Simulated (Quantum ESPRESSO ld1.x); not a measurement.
Q: The mean radii <r> (bohr) of the occupied orbitals of an atom or ion are listed with their occupations. Method: scalar-relativistic Kohn-Sham, LDA (Slater exchange, VWN5 correlation), spin-polarised, spherical densities, point nucleus; computed with ld1.x of Quantum ESPRESSO 7.5.

| orbital | occ. | <r> |
|---|---|---|
| 1s | 2 | 0.01554 |
| 2s | 2 | 0.06538 |
| 2p | 6 | 0.05967 |
| 3s | 2 | 0.1686 |
| 3p | 6 | 0.1710 |
| 3d | 10 | 0.1549 |
| 4s | 2 | 0.3682 |
| 4p | 6 | 0.3923 |
| 4d | 10 | 0.4080 |
| 4f | 14 | 0.4109 |
| 5s | 2 | 0.7367 |

Name the element and its charge. Open shells, if any, are filled with parallel spins first.

A: Z = 84, polonium, charge +22: Po22+ in [Kr] 4d10 4f14 5s2. The 1s radius gives Z: for a bare nucleus <r> = (2 gamma + 1)/(2Z) with gamma = sqrt(1 - (Z/c)^2), 0.01536 bohr for Z = 84, and screening makes it slightly larger (0.01554 here). The occupations add up to 62, and the charge is Z minus that.

Cost: the calculation behind this took 0.77 s (wall time) on one thread (processor not recorded).
